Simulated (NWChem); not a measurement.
|  | SMILES | formula | geometry optimised at |
|---|---|---|---|
| A | CO[Se]Cl | CH3ClOSe | PBE0/def2-SVP |
| B | C[SiH2][SiH2]F | CH7FSi2 | B3LYP/6-31G* (spherical d) |
| C | [NH2][Al]([OH])[Cl] | AlNH3OCl | B3LYP/6-31G* (spherical d) |
| D | [AlH2][CH3] | CH5Al | PBE0/def2-SVP |

Question: Rank by vertical ionisation energy (ΔSCF), lowest first, as NWChem gives it at BHandHLYP/6-31G*. Flexible species stand in one conformer each, which need not be the lowest.

Answer: A (9.14 eV), C (9.94 eV), B (10.24 eV), D (10.84 eV)
